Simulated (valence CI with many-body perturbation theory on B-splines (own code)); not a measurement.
## Lv12+ in brief

Calculated by relativistic CI+MBPT: four valence electrons over a frozen Dirac-Fock core [Rn] 5f14, a basis of 7 s, 7 p, 8 d, 6 f, 4 g, 1 h functions for each j, with the one-electron correlation potential Σ1, the two-electron term Σ2, the three-electron term Σ3, Breit, model QED; selected CI, second order for the rest, scaled by the run's own slope (own B-spline code, finite nucleus).

No measured spectrum was set against this ion. As an estimate, terms of the open shell hold to 2 to 4 % of their energy, and close levels can change places. Excitations out of the core, of the other parity, are not computed and may begin above about 46.6 eV (a cautious bound); beyond it only levels of the ground parity were kept, without lifetimes. The start configuration was taken from a lighter ion of the sequence.

Levels are named by their leading jj configuration (3d3/2^4 stands for four electrons in 3d with j = 3/2), which in mixed levels can hold well under half, so a name can repeat and another be missing.

Rates and lifetimes use the calculated energies. Strong lines usually hold to 10 to 20 %, long lifetimes can be off by a factor of two.

Problem. What is the ground level?

Solution. (6d3/2^4) J=0, composition 59 % 6d4 3P + 28 % 6d4 5D + 12 % 6d4 1S.

Problem. Where does the other parity begin?

Solution. At (6d3/2^3 7p1/2) J=2, 363840 cm⁻¹.

Problem. Name the longest-lived excited levels whose lifetime is computed, and their main decay.

Solution. (6d3/2^3 6d5/2) J=3 at 69440 cm⁻¹ lives 454 ms, mostly by M1 to (6d3/2^3 6d5/2) J=2; (6d3/2^2 6d5/2^2) J=6 at 125300 cm⁻¹ lives 280 ms, mostly by E2 to (6d3/2^3 6d5/2) J=4; (6d3/2^3 6d5/2) J=2 at 65014 cm⁻¹ lives 11.6 ms, mostly by M1 to (6d3/2^3 6d5/2) J=1. The lifetime of (6d3/2^3 6d5/2) J=4 is too uncertain to give, and may be longer.

Problem. Among levels below 375770 cm⁻¹, which E1 lines absorb most strongly from the ground level?

Solution. to (6d3/2^3 7p1/2) J=1 at 26.70 nm, f = 0.727.

Problem. What is the ionisation energy?

Solution. 205.76 eV.

Time and hardware: the calculation behind this took 5.6 min of wall time on one thread of Intel Xeon at 2.3 GHz. The host was shared, so the time is rough.
